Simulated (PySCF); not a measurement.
Isomers of C2H9NO2Si2, mass 135.017 u with the commonest isotopes. Level of theory: PBE0-D3(BJ)/def2-SVP geometry optimisation, gas phase (PySCF). One conformer each, none proved a minimum here; rigid rotors.

Task: Order these by dipole moment, largest first.
A. `[SiH3:1][NH:2][SiH:3]1[O:4][CH2:5][CH2:6][O:7]1` with Si1–N2–Si3–O4 -27°, N2–Si3–O4–C5 132°, Si3–O4–C5–C6 -25°, O4–C5–C6–O7 33°, C5–C6–O7–Si3 -26°
B. `[CH3:1][C:2](=[O:3])[NH:4][SiH2:5][O:6][SiH3:7]` with C1–C2–N4–Si5 -179°, C2–N4–Si5–O6 179°, N4–Si5–O6–Si7 172°
C. `[CH3:1][C:2](=[O:3])[O:4][SiH2:5][NH:6][SiH3:7]` with C1–C2–O4–Si5 179°, C2–O4–Si5–N6 -179°, O4–Si5–N6–Si7 83°
D. `[CH3:1][O:2][C:3](=[O:4])[SiH2:5][SiH2:6][NH2:7]` with C1–O2–C3–O4 0°, O2–C3–Si5–Si6 -101°, C3–Si5–Si6–N7 -170°, Si5–Si6–N7–H -165° and 56°

Result: B (3.13 D), C (2.31 D), D (1.50 D), A (0.18 D).

Task: Order these by rotational constant A, smallest first.
A. `[CH3:1][C:2](=[O:3])[NH:4][SiH2:5][O:6][SiH3:7]` with C1–C2–N4–Si5 -179°, C2–N4–Si5–O6 179°, N4–Si5–O6–Si7 172°
B. `[CH3:1][C:2](=[O:3])[O:4][SiH2:5][NH:6][SiH3:7]` with C1–C2–O4–Si5 179°, C2–O4–Si5–N6 -179°, O4–Si5–N6–Si7 83°
C. `[SiH3:1][NH:2][SiH:3]1[O:4][CH2:5][CH2:6][O:7]1` with Si1–N2–Si3–O4 -27°, N2–Si3–O4–C5 132°, Si3–O4–C5–C6 -25°, O4–C5–C6–O7 33°, C5–C6–O7–Si3 -26°
D. `[CH3:1][O:2][C:3](=[O:4])[SiH2:5][SiH2:6][NH2:7]` with C1–O2–C3–O4 0°, O2–C3–Si5–Si6 -101°, C3–Si5–Si6–N7 -170°, Si5–Si6–N7–H -165° and 56°

Result: C (3228 MHz), D (4174 MHz), B (4413 MHz), A (6506 MHz).

Task: Order these by rotational constant C, largest first.
A. `[CH3:1][O:2][C:3](=[O:4])[SiH2:5][SiH2:6][NH2:7]` with C1–O2–C3–O4 0°, O2–C3–Si5–Si6 -101°, C3–Si5–Si6–N7 -170°, Si5–Si6–N7–H -165° and 56°
B. `[CH3:1][C:2](=[O:3])[O:4][SiH2:5][NH:6][SiH3:7]` with C1–C2–O4–Si5 179°, C2–O4–Si5–N6 -179°, O4–Si5–N6–Si7 83°
C. `[SiH3:1][NH:2][SiH:3]1[O:4][CH2:5][CH2:6][O:7]1` with Si1–N2–Si3–O4 -27°, N2–Si3–O4–C5 132°, Si3–O4–C5–C6 -25°, O4–C5–C6–O7 33°, C5–C6–O7–Si3 -26°
D. `[CH3:1][C:2](=[O:3])[NH:4][SiH2:5][O:6][SiH3:7]` with C1–C2–N4–Si5 -179°, C2–N4–Si5–O6 179°, N4–Si5–O6–Si7 172°

Result: C (1139 MHz), A (720.3 MHz), B (693.8 MHz), D (617.9 MHz).

```tsv
SMILES	point group	Ia (u·Å²)	Ib (u·Å²)	Ic (u·Å²)	κ	μa (D)	μb (D)	μc (D)
CC(=O)O[SiH2]N[SiH3]	C1	114.53	661.46	728.38	-0.96	0.91	1.50	1.49
[SiH3]N[SiH]1OCCO1	C1	156.56	410.64	443.81	-0.91	0.10	0.01	0.15
CC(=O)N[SiH2]O[SiH3]	near Cs	77.68	755.63	817.85	-0.98	0.46	3.10	0.02
COC(=O)[SiH2][SiH2]N	C1	121.08	691.40	701.59	-0.99	1.13	0.49	0.85
```

Cost: 4 timed runs behind this (PBE0-D3(BJ)/def2-SVP geometry optimisation; inputs of 16 atoms) took 2.8 to 9.6 min of wall time each, on one thread of various AMD EPYC, Arm Neoverse and Intel Xeon processors. The hosts were shared with other jobs, which can slow a run.
